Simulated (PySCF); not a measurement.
AtF at RHF-MP2

Computed with RHF-MP2; basis At def2-SVP with ECP60, F def2-SVP; scalar-relativistic core potentials; PySCF 2.14.

| Quantity | Value |
| --- | --- |
| state | ¹Σ⁺ (singlet), closed shell |
| bond length | 2.046 Å |
| harmonic wavenumber | 583 cm⁻¹ |
| force constant | 3.48 mdyn/Å |
| rotational constant Be | 0.2311 cm⁻¹ |
| anharmonicity ωexe | 2.52 cm⁻¹ |
| vibration–rotation constant αe | 0.00131 cm⁻¹ |
| well depth De to At + F | 2.37 eV |
| dissociation energy D0 | 2.33 eV |

Correlated steps freeze 5 core orbitals. Correlated levels converge slowly with the basis: in double zeta they bind strong bonds too weakly, by up to about 1 eV, and carry superposition errors of some tenths. Spin–orbit coupling is left out, which matters for elements this heavy, above all for dissociation energies. Where the molecule has an RHF reference, its open-shell atoms are computed with UHF.
